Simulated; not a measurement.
Results of a calculation; reference values are marked as such.
No LXXIV, 29 electrons, occupied as [Ar] 3d10 4s1. Level of theory: scalar-relativistic Kohn-Sham, LB94 model potential, spin-polarised, spherical densities, finite nucleus; open shells are filled with parallel spins first (spin-orbit coupling, left out, can overturn this in heavy ions); Fermi nuclear charge, rms radius 5.9 fm (estimated from 0.836 A^(1/3) + 0.57 fm) (a radial shooting solver on a logarithmic mesh with Libxc functionals).

Unscreened Slater integrals over Kohn-Sham orbitals (cm^-1). They are taken over the spin-up orbitals.

F0(4s,4s): 810160
F0(4s,3d): 1004400
G2(4s,3d): 105020
F0(4s,3p): 987160
G1(4s,3p): 107280
F0(4s,3s): 995980
G0(4s,3s): 81446
F0(3d,3d): 1686800
F2(3d,3d): 866610
F4(3d,3d): 559320
F0(3d,3p): 1583100
F2(3d,3p): 760850
G1(3d,3p): 827550
G3(3d,3p): 549440
F0(3d,3s): 1623600
G2(3d,3s): 699410
F0(3p,3p): 1525500
F2(3p,3p): 758020
F0(3p,3s): 1556100
G1(3p,3s): 1013900
F0(3s,3s): 1592300

The run behind this took 0.16 s of wall time on one thread (processor not recorded).
